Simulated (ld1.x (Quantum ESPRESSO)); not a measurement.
Plane-wave convergence, PAW potential for fermium

- Element: Fm
- Generator: ld1.x (Quantum ESPRESSO) 7.5
- Type: PAW
- Functional: LDA (PZ)
- Relativity: scalar-relativistic
- Frozen core: [Rn]
- Valence charge: 14
- Reference configuration: 5f12 6d0 7s0 7p0 (charge +2)
- Partial waves: 7s (bound, empty): rcut 2.95, rcutus 3.20 bohr; 7s channel at 2.55 Ry: rcut 2.95, rcutus 3.20 bohr; 7p (bound, empty): rcut 2.85, rcutus 3.60 bohr; 7p channel at 2.9 Ry: rcut 2.85, rcutus 3.60 bohr; 6d (bound, empty): rcut 1.80, rcutus 2.45 bohr; 6d channel at 3.4 Ry: rcut 1.80, rcutus 2.45 bohr; 5f (bound): rcut 0.85, rcutus 1.05 bohr; 5f channel at -0.45 Ry: rcut 0.85, rcutus 1.05 bohr
- Local potential: all-electron potential smoothed inside 2.80 bohr (lloc = -2)
- Core correction: Bessel-smoothed model core, default radius (core density twice the valence density)
- Augmentation charge: PSQ, inside the norm-conserving radii

The pseudo-atom Hamiltonian at the reference potential is diagonalised in spherical Bessel functions j_l(qr) that vanish at 20 bohr, with q² up to the cutoff. All-electron valence levels (Ry): 7s -1.1680, 7p -0.7275, 6d -0.9745, 5f -1.4663.

Question: How do the lowest levels (Ry) of each channel move with the cutoff, and are there ghosts?

Answer:

| cutoff (Ry) | s #1 | p #1 | p #2 | d #1 | d #2 | f #1 | Σ f·Δε (mRy) |
| --- | --- | --- | --- | --- | --- | --- | --- |
| 8 | -1.1680 | -0.7275 | -0.3327 | -0.9473 | -0.3588 | -0.2937 | 14072.6 |
| 15 | -1.1680 | -0.7275 | -0.3327 | -0.9734 | -0.3651 | -0.3000 | 13996.9 |
| 25 | -1.1680 | -0.7275 | -0.3327 | -0.9744 | -0.3657 | -0.3061 | 13923.4 |
| 35 | -1.1680 | -0.7275 | -0.3327 | -0.9745 | -0.3657 | -0.3169 | 13794.2 |
| 50 | -1.1680 | -0.7275 | -0.3327 | -0.9745 | -0.3657 | -0.4132 | 12638.6 |
| 70 | -1.1680 | -0.7275 | -0.3327 | -0.9745 | -0.3657 | -1.0091 | 5487.4 |
| 100 | -1.1680 | -0.7275 | -0.3327 | -0.9745 | -0.3657 | -1.4352 | 375.2 |
| 140 | -1.1680 | -0.7275 | -0.3327 | -0.9745 | -0.3657 | -1.4642 | 27.0 |
| 180 | -1.1680 | -0.7275 | -0.3327 | -0.9745 | -0.3657 | -1.4655 | 11.5 |
| 260 | -1.1680 | -0.7275 | -0.3327 | -0.9745 | -0.3657 | -1.4663 | 2.0 |
| 400 | -1.1680 | -0.7275 | -0.3327 | -0.9745 | -0.3657 | -1.4664 | 0.0 |

Result: no extra level below or beside the all-electron valence levels (s, p, d, f tested); 10 mRy is reached at 200 Ry and 1 mRy at 300 Ry.

Test run stopped at test 2 of 9 (negative rho), 1 before it not solved.

Cost: the run behind this took 2.3 s of wall time on one thread (processor not recorded).
